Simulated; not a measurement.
Values are calculated unless marked as measured or tabulated.
The roentgenium ion Rg28+, configuration [Xe] 4f14 5d(3/2: 4, 5/2: 5) 5f(5/2: 4, 7/2: 0) 6s2 (not the ground configuration).

Code: a radial shooting solver on a logarithmic mesh with Libxc functionals. Model: Dirac Kohn-Sham, relativistic LDA (MacDonald-Vosko exchange, VWN5 correlation), spin-unpolarised, spherical densities, finite nucleus; Fermi nuclear charge, rms radius 6.05 fm (estimated from 0.836 A^(1/3) + 0.57 fm).

Energy parts (eV):
part                       energy
total                 -1243826.25
kinetic                1748848.41
electron-nucleus      -3359078.66
Hartree                 379713.53
exchange-correlation    -13309.54

Orbitals (lengths in bohr, moments of r in powers of bohr; <r^-3> diverges for s and p1/2; r(90%) holds 90 % of the orbital's charge):
orbital,occ.,eigenvalue (eV),<r^-3>,<r>,r(90%),<1/r>
1s1/2,2,-185797.7,-,0.01006,0.0192,180.2
2s1/2,2,-38203.81,-,0.04125,0.0666,48.10
2p1/2,2,-37232.28,-,0.03212,0.0562,48.62
2p3/2,4,-27138.56,70620,0.04524,0.0738,28.33
3s1/2,2,-10778.47,-,0.1090,0.162,16.92
3p1/2,2,-10305.43,-,0.1009,0.154,16.96
3p3/2,4,-7864.393,19140,0.1242,0.186,11.54
3d3/2,4,-7125.797,3478,0.1058,0.165,11.45
3d5/2,6,-6699.833,2339,0.1122,0.173,10.63
4s1/2,2,-3593.035,-,0.2334,0.335,7.237
4p1/2,2,-3362.239,-,0.2287,0.332,7.164
4p3/2,4,-2663.383,5638,0.2711,0.391,5.312
4d3/2,4,-2304.265,1004,0.2620,0.387,5.155
4d5/2,6,-2188.747,651.1,0.2733,0.402,4.859
4f5/2,6,-1716.429,178.2,0.2516,0.383,4.655
4f7/2,8,-1682.109,161.8,0.2569,0.389,4.545
5s1/2,2,-1447.101,-,0.4540,0.637,3.422
5p1/2,2,-1342.576,-,0.4596,0.649,3.332
5p3/2,4,-1128.489,1762,0.5325,0.748,2.640
5d3/2,4,-972.1581,295.8,0.5510,0.784,2.482
5d5/2,5,-938.5858,191.5,0.5701,0.810,2.370
5f5/2,4,-746.5389,45.84,0.6039,0.877,2.135
5f7/2,0,-737.8172,41.65,0.6124,0.888,2.098
6s1/2,2,-744.4999,-,0.8075,1.11,1.821

The highest occupied level is 6s1/2 at -744.50 eV. The electron density at the nucleus is 3.127e+07 e/bohr^3. The density falls to 0.001 e/bohr^3 at r = 1.62 bohr. Summed over all electrons, <r^2> = 11.24 bohr^2, which gives a Langevin (diamagnetic) susceptibility term of -8.9 x 10^-6 cm^3/mol.

Time and hardware: the run behind this took 0.15 s of wall time on one thread (processor not recorded).
